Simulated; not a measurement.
Input (B97M-V/def2-TZVPD):

Input:
```yaml
crystal:
  periodic: [false, false, false]
  atoms:
    - {symbol: C, position_ang: [-2.12477353, 0.72416843, 0.34069924]}
    - {symbol: C, position_ang: [-0.87312851, -0.05030134, -0.02551556]}
    - {symbol: C, position_ang: [0.27149085, 0.08131416, 0.97883508]}
    - {symbol: C, position_ang: [1.63644587, -0.20901108, 0.39466978]}
    - {symbol: Cl, position_ang: [2.04733866, 1.42714919, -0.62413567]}
    - {symbol: Cl, position_ang: [-1.35772038, -1.82082242, -0.25003808]}
    - {symbol: H, position_ang: [-1.88027002, 1.78909478, 0.37696025]}
    - {symbol: H, position_ang: [-2.92118613, 0.56984701, -0.38934388]}
    - {symbol: H, position_ang: [-2.49334869, 0.42485607, 1.32479228]}
    - {symbol: H, position_ang: [-0.50849688, 0.23583798, -1.00884687]}
    - {symbol: H, position_ang: [0.10304407, -0.63264981, 1.79619893]}
    - {symbol: H, position_ang: [0.15459147, 1.09331469, 1.42055666]}
    - {symbol: H, position_ang: [2.36194704, -0.06487666, 1.20850526]}
basis:
  gaussian:
    orbitals: def2-TZVPD
hamiltonian:
  xc: {name: B97M-V}
total_charge: -1
output: {forces: true}
```

Output:

```
Functional definition: B97M-V
integrals: 0.36 GiB planned
1613 factors; their error is unknown
0.50 GiB of the device are held for the grids
1.78 GiB of device memory are held for the factors and their scratch space
mean field: 2.25 GiB planned
mean field evaluation 1: about -29294.6651 eV, gradient 5.7e1 eV
mean field evaluation 2: about -29244.2081 eV, gradient 1.2e2 eV
mean field evaluation 4: about -29303.0209 eV, gradient 7.8e0 eV
mean field evaluation 8: about -29303.2385 eV, gradient 1.4e-1 eV
mean field evaluation 16: about -29303.1965 eV, gradient 9.6e-3 eV
mean field -29303.19651438 eV, -1076.8726094837 hartree, gradient 8.6e-5 eV, S^2 0.000000; 0 other end points of the search recorded, 0 dependent functions left out
the calculation of the forces begins
reference -29303.19661725 eV, -1076.8726132640 hartree; 33, 33 occupied and 270, 270 virtual orbitals, 1613 factors
Total energy: -29303.19661725 eV, -1076.8726132640 hartree
Atom 0 at    -2.124774     0.724168     0.340699 Å, force     0.134432    -0.125045    -0.049225 eV/Å
Atom 1 at    -0.873129    -0.050301    -0.025516 Å, force    -0.040222     0.039570     0.127898 eV/Å
Atom 2 at     0.271491     0.081314     0.978835 Å, force     0.017197    -0.099337    -0.198227 eV/Å
Atom 3 at     1.636446    -0.209011     0.394670 Å, force    -0.174882     0.134250    -0.011622 eV/Å
Atom 4 at     2.047339     1.427149    -0.624136 Å, force    -0.065561    -0.161452     0.121020 eV/Å
Atom 5 at    -1.357720    -1.820822    -0.250038 Å, force     0.083051     0.272426     0.059975 eV/Å
Atom 6 at    -1.880270     1.789095     0.376960 Å, force    -0.019060    -0.128810     0.001510 eV/Å
Atom 7 at    -2.921186     0.569847    -0.389344 Å, force     0.093256     0.014519     0.093538 eV/Å
Atom 8 at    -2.493349     0.424856     1.324792 Å, force     0.042531     0.033358    -0.105107 eV/Å
Atom 9 at    -0.508497     0.235838    -1.008847 Å, force    -0.026143    -0.026020     0.053462 eV/Å
Atom 10 at     0.103044    -0.632650     1.796199 Å, force     0.013180     0.052113    -0.056489 eV/Å
Atom 11 at     0.154591     1.093315     1.420557 Å, force    -0.012480    -0.026705    -0.023818 eV/Å
Atom 12 at     2.361947    -0.064877     1.208505 Å, force    -0.045299     0.021132    -0.012915 eV/Å
Dipole moment:    -1.185140     0.105107     0.294834 e Å
```
